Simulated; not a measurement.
C₃₅H₃₆⁺, a nanocrystal cut from cubic diamond. Charge 1, multiplicity 2. Geometry PBE-D4/def2-SVP, that of the neutral singlet; atoms count from 1.

```xyz
71

C    -0.246    1.592    1.942
C     1.110   -0.492    2.212
C    -1.120   -0.291    3.377
C    -2.230    0.201    1.163
C    -0.874   -1.883    1.433
C     1.962    1.378    0.786
C     0.600    3.483    0.500
C    -1.363    2.104   -0.287
C     0.845    1.890   -1.442
C     3.336   -0.724    1.044
C     1.372   -2.101    0.258
C     2.224   -0.231   -1.168
C     0.000    0.000    0.000
C    -1.972   -1.380   -0.757
C    -1.105    0.523   -2.207
C     0.275   -1.598   -1.933
C    -3.336    0.724   -1.044
C    -0.600   -3.483   -0.500
C     1.120    0.291   -3.377
C     0.134    0.465    2.922
C     1.000    2.367    1.472
C     2.379    0.247    1.746
C    -0.974    0.989    0.715
C     0.408   -1.136    0.991
C    -1.818   -0.903    2.156
C    -2.935   -0.392   -0.072
C    -1.556   -2.512    0.203
C     1.277    0.771   -0.463
C    -0.099    2.871   -0.721
C    -2.082    1.480   -1.499
C     0.164    1.263   -2.674
C     2.637   -1.336   -0.176
C     0.654   -2.726   -0.954
C     1.521   -0.824   -2.404
C    -0.711   -0.623   -1.243
H    -0.945    2.297    2.448
H     1.399   -1.308    2.915
H    -1.812    0.399    3.905
H    -0.844   -1.090    4.098
H    -2.921    0.912    1.673
H    -0.577   -2.693    2.140
H     2.872    1.926    0.450
H    -0.078    4.205    1.005
H     1.499    4.052    0.180
H    -2.058    2.806    0.229
H     1.760    2.436   -1.769
H     3.649   -1.526    1.747
H     4.258   -0.190    0.728
H     1.660   -2.910    0.969
H     3.134    0.324   -1.496
H    -2.475   -1.823   -1.648
H    -1.611    0.072   -3.092
H    -0.238   -2.040   -2.819
H    -4.046    1.423   -0.552
H    -3.861    0.293   -1.924
H    -0.319   -4.308    0.190
H    -1.103   -3.948   -1.375
H     2.024    0.834   -3.729
H     0.631   -0.143   -4.275
H     0.646    0.912    3.802
H     1.508    2.804    2.361
H     2.879    0.696    2.634
H    -2.730   -1.455    2.478
H    -3.840   -0.946    0.263
H    -2.469   -3.054    0.536
H    -0.393    3.675   -1.432
H    -2.364    2.292   -2.205
H    -0.132    2.076   -3.374
H     3.325   -2.042   -0.692
H     1.354   -3.425   -1.465
H     2.215   -1.533   -2.907
```

Single mean-field runs in def2-SVP are fitted with def2-universal-jkfit.

Estimate the Mulliken populations of the heavy atoms from the PBE0/def2-SVP orbitals of the program.


```
atom  charge (e)  spin (α − β)
  C1        0.00          0.02
  C2        0.00          0.03
  C3        0.18          0.01
  C4        0.00          0.03
  C5        0.00          0.02
  C6        0.00          0.02
  C7        0.18          0.00
  C8        0.00          0.02
  C9        0.00          0.02
 C10        0.18          0.01
 C11        0.00          0.02
 C12        0.00          0.03
 C13       -0.14          0.07
 C14        0.00          0.02
 C15        0.00          0.03
 C16        0.00          0.02
 C17        0.18          0.01
 C18        0.18          0.00
 C19        0.18          0.01
 C20       -0.04          0.01
 C21       -0.04          0.01
 C22       -0.04          0.01
 C23       -0.24          0.05
 C24       -0.24          0.05
 C25       -0.04          0.01
 C26       -0.04          0.01
 C27       -0.04          0.01
 C28       -0.24          0.05
 C29       -0.04          0.01
 C30       -0.04          0.01
 C31       -0.04          0.01
 C32       -0.04          0.01
 C33       -0.04          0.01
 C34       -0.04          0.01
 C35       -0.24          0.05
```
Mulliken values depend strongly on the basis.

Where does the spin sit?

Summed by element: C 0.70, H 0.30, of 1 unpaired in all. Largest on single atoms: C13 0.07, C24 0.05, C28 0.05.

And the Mayer bond orders between heavy atoms (over 0.3, the first 40 of 52)?

C1–C20 1.01 (1.54 Å); C1–C21 1.01 (1.54 Å); C1–C23 0.97 (1.55 Å); C2–C20 1.00 (1.54 Å); C2–C22 1.00 (1.54 Å); C2–C24 0.97 (1.55 Å); C3–C20 1.05 (1.53 Å); C3–C25 1.05 (1.53 Å); C4–C23 0.97 (1.55 Å); C4–C25 1.00 (1.54 Å); C4–C26 1.00 (1.54 Å); C5–C24 0.97 (1.55 Å); C5–C25 1.01 (1.54 Å); C5–C27 1.01 (1.54 Å); C6–C21 1.01 (1.54 Å); C6–C22 1.01 (1.54 Å); C6–C28 0.97 (1.55 Å); C7–C21 1.05 (1.53 Å); C7–C29 1.05 (1.53 Å); C8–C23 0.97 (1.55 Å); C8–C29 1.01 (1.54 Å); C8–C30 1.01 (1.54 Å); C9–C28 0.97 (1.55 Å); C9–C29 1.01 (1.54 Å); C9–C31 1.01 (1.54 Å); C10–C22 1.05 (1.53 Å); C10–C32 1.05 (1.53 Å); C11–C24 0.97 (1.55 Å); C11–C32 1.01 (1.54 Å); C11–C33 1.01 (1.54 Å); C12–C28 0.97 (1.55 Å); C12–C32 1.00 (1.54 Å); C12–C34 1.00 (1.54 Å); C13–C23 0.92 (1.56 Å); C13–C24 0.92 (1.56 Å); C13–C28 0.92 (1.56 Å); C13–C35 0.92 (1.56 Å); C14–C26 1.01 (1.54 Å); C14–C27 1.01 (1.54 Å); C14–C35 0.97 (1.55 Å).
